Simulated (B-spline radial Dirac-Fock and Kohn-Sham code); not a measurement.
Method: ΔSCF Dirac-Fock with Breit, self-energy and vacuum polarisation, finite nucleus, configuration average. Computed with a radial finite-basis atomic code. Electron correlation is not included.

**Question.** An atom or ion in its tabulated ground configuration has these computed binding energies (the last is its least bound level). Which is it?

```csv
level,binding energy (eV)
1s,142065.4
2p1/2,26789.4
4s,2109.0
5p3/2,421.7
5d5/2,278.9
5f,137.7
6p3/2,134.7
```

**Answer.** Fm⁸⁺: Z = 100 with 92 electrons, [Rn] 5f6. The hydrogen-like estimate √(E/Ry) = 102.2 for the K level lies 2.2 above Z (screening lowers it, relativity raises it); the outermost level, at 134.7 eV, fixes the charge.

**Question.** An atom or ion in its tabulated ground configuration has these computed binding energies (the last is its least bound level). Which is it?

```tsv
level	binding energy (eV)
M1	8442.3
M5	5502.6
N1	2841.7
N5	1807.7
O1	1184.6
O2	1091.2
O4,5	813.2
```

**Answer.** No²⁷⁺: Z = 102 with 75 electrons, [Xe] 4f14 5d7.

**Question.** An atom or ion in its tabulated ground configuration has these computed binding energies (the last is its least bound level). Which is it?

```csv
level,binding energy (eV)
1s,26374.0
2s,5509.7
2p1/2,5251.2
2p3/2,5087.8
3s,2174.0
```

**Answer.** Pd³⁴⁺: Z = 46 with 12 electrons, [Ne] 3s2. The hydrogen-like estimate √(E/Ry) = 44.0 for the K level lies 2.0 below Z (screening lowers it, relativity raises it); the outermost level, at 2174.0 eV, fixes the charge.

**Question.** Identify the element and charge state from the binding energies below (tabulated ground configuration; the least bound level is included).

| level | binding energy (eV) |
| --- | --- |
| L2 | 8446.2 |
| L3 | 7805.3 |
| M1 | 2606.2 |
| M2 | 2418.6 |
| M5 | 1934.7 |
| N3 | 955.8 |
| N4,5 | 832.0 |

**Answer.** Eu²⁵⁺: Z = 63 with 38 electrons, [Kr] 4d2.
